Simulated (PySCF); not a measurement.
Ligand exchange on a metal centre used in film growth or etching (Mo OH-CH3). Gas-phase values, no solvent. One relaxed conformer stands for each flexible species; it need not be the lowest.

Computed with PySCF with B3LYP-D3(BJ)/def2-TZVP // BP86-D3(BJ)/def2-SVP. All candidates: neutral, multiplicity 1. B3LYP has the VWN-RPA correlation part, as in Gaussian. 

The LUMO is -2.38 eV. The HOMO–LUMO gap is 4.61 eV and the HOMO is -6.99 eV.

Q: Identify which member has these values.
A) [Mo(OH)(CH3)5]
B) [Mo(CH3)6]
C) [Mo(OH)3(CH3)3]
D) [Mo(OH)4(CH3)2]

A: A, [Mo(OH)(CH3)5]. The others give [Mo(CH3)6]: -2.37 eV, 4.43 eV, -6.80 eV; [Mo(OH)4(CH3)2]: -3.40 eV, 3.95 eV, -7.35 eV; [Mo(OH)3(CH3)3]: -2.89 eV, 4.23 eV, -7.13 eV
